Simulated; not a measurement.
Values are calculated unless marked as measured or tabulated.
Hg II, configuration [Xe] 4f14 5d10 6s1. Code: a radial shooting solver on a logarithmic mesh with Libxc functionals. Model: Dirac Kohn-Sham, PBEsol, spin-unpolarised, spherical densities, finite nucleus; Fermi nuclear charge, rms radius 5.4648 fm.

Normalised radial functions P(r) = r R(r) (large component), r in bohr:

r          4f5/2
0.001371  0.0000
0.001873  0.0000
0.002559  0.0000
0.003496  0.0000
0.004775  0.0000
0.006524  0.0000
0.008913  0.0001
0.01218   0.0003
0.01663   0.0010
0.02273   0.0031
0.03105   0.0088
0.04241   0.0241
0.05794   0.0623
0.07916   0.1492
0.1081    0.3226
0.1477    0.6144
0.2018    1.0013
0.2757    1.3555
0.3767    1.4822
0.5188    1.2744
0.7087    0.8526
0.9682    0.4301
1.323     0.1557
1.807     0.0380
2.469     0.0057
3.373     0.0004
4.608     0.0000
6.295     0.0000
8.6       0.0000
11.75     0.0000

4f5/2: eigenvalue -107.07 eV, 0 radial nodes, <r> = 0.479 bohr, 90 % of the charge inside 0.767 bohr.

The run behind this took 0.23 s of wall time on one thread (processor not recorded).
